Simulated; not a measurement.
The numbers below are computed, except where a source is named.
U+, 91 electrons, occupied as [Rn] 5f1 6d3 7s1 (not the ground configuration).

Level of theory: scalar-relativistic Kohn-Sham, r2SCAN, spin-polarised, spherical densities, finite nucleus; open shells are filled with parallel spins first (spin-orbit coupling, left out, can overturn this in heavy ions); meta-GGA in the generalised Kohn-Sham scheme; Fermi nuclear charge, rms radius 5.8571 fm (a radial shooting solver on a logarithmic mesh with Libxc functionals).

Energy parts (hartree):
total: -27964.2976
kinetic: 32843.9260
electron-nucleus: -70695.4778
Hartree: 10358.7669
exchange-correlation: -471.5128

Orbitals (lengths in bohr, moments of r in powers of bohr; r(90%) holds 90 % of the orbital's charge):
| orbital | occ. | eigenvalue (hartree) | r(90%) | <r^4> | <r^2> | <r> |
|---|---|---|---|---|---|---|
| 1s down | 1 | -4265.349 | 0.0253 | 1.962e-07 | 0.0002620 | 0.01366 |
| 1s up | 1 | -4265.349 | 0.0253 | 1.962e-07 | 0.0002620 | 0.01366 |
| 2s up | 1 | -799.3780 | 0.0896 | 0.00002686 | 0.003912 | 0.05732 |
| 2s down | 1 | -799.3747 | 0.0896 | 0.00002686 | 0.003912 | 0.05732 |
| 2p up | 3 | -664.5629 | 0.0874 | 0.00002444 | 0.003497 | 0.05340 |
| 2p down | 3 | -664.5602 | 0.0874 | 0.00002444 | 0.003497 | 0.05340 |
| 3s up | 1 | -202.8457 | 0.217 | 0.0009454 | 0.02502 | 0.1478 |
| 3s down | 1 | -202.8397 | 0.217 | 0.0009454 | 0.02502 | 0.1478 |
| 3p up | 3 | -165.2790 | 0.228 | 0.001128 | 0.02684 | 0.1520 |
| 3p down | 3 | -165.2726 | 0.228 | 0.001128 | 0.02684 | 0.1520 |
| 3d up | 5 | -132.5046 | 0.214 | 0.0008734 | 0.02238 | 0.1384 |
| 3d down | 5 | -132.4984 | 0.214 | 0.0008734 | 0.02238 | 0.1384 |
| 4s up | 1 | -52.45750 | 0.457 | 0.01910 | 0.1156 | 0.3201 |
| 4s down | 1 | -52.45249 | 0.458 | 0.01910 | 0.1156 | 0.3202 |
| 4p up | 3 | -40.13780 | 0.497 | 0.02647 | 0.1347 | 0.3445 |
| 4p down | 3 | -40.13400 | 0.497 | 0.02647 | 0.1347 | 0.3445 |
| 4d up | 5 | -27.64302 | 0.529 | 0.03342 | 0.1473 | 0.3578 |
| 4d down | 5 | -27.63822 | 0.529 | 0.03340 | 0.1473 | 0.3578 |
| 4f up | 7 | -14.42468 | 0.549 | 0.03880 | 0.1473 | 0.3547 |
| 4f down | 7 | -14.41717 | 0.549 | 0.03874 | 0.1472 | 0.3546 |
| 5s up | 1 | -12.15660 | 0.942 | 0.3482 | 0.4988 | 0.6684 |
| 5s down | 1 | -12.13171 | 0.942 | 0.3475 | 0.4983 | 0.6680 |
| 5p up | 3 | -8.35132 | 1.07 | 0.5669 | 0.6307 | 0.7501 |
| 5p down | 3 | -8.32052 | 1.07 | 0.5660 | 0.6301 | 0.7496 |
| 5d up | 5 | -4.27571 | 1.27 | 1.147 | 0.8724 | 0.8769 |
| 5d down | 5 | -4.23877 | 1.27 | 1.142 | 0.8708 | 0.8761 |
| 6s up | 1 | -2.24777 | 2.06 | 7.991 | 2.363 | 1.455 |
| 6s down | 1 | -2.20013 | 2.04 | 7.698 | 2.328 | 1.445 |
| 6p up | 3 | -1.29151 | 2.54 | 18.31 | 3.516 | 1.769 |
| 6p down | 3 | -1.21973 | 2.48 | 16.54 | 3.367 | 1.734 |
| 5f up | 1 | -0.59022 | 2.14 | 9.765 | 2.187 | 1.344 |
| 5f down | 0 | -0.52976 | 2.05 | 8.211 | 2.048 | 1.307 |
| 7s up | 1 | -0.41304 | 4.92 | 255.2 | 13.32 | 3.456 |
| 6d up | 3 | -0.39803 | 3.95 | 103.9 | 7.977 | 2.637 |
| 6d down | 0 | -0.26735 | 4.01 | 115.8 | 7.997 | 2.611 |

The highest occupied level is 6d up at -10.831 eV. The configuration is held as typed, so some empty levels lie below it. Spin moment in Bohr magnetons: 5. The spin density at the nucleus is 203.2 e/bohr^3 (1s 1.2, 2s -2.0, 3s -3.0, 4s 7.4, 5s -15.8, 6s -23.5, 7s 238.9). Summed over all electrons, <r^2> = 83.31 bohr^2, which gives a Langevin (diamagnetic) susceptibility term of -66 x 10^-6 cm^3/mol. The density falls to 0.001 e/bohr^3 at r = 4.78 bohr.

Time and hardware: the calculation behind this took 0.38 s on one thread (processor not recorded).
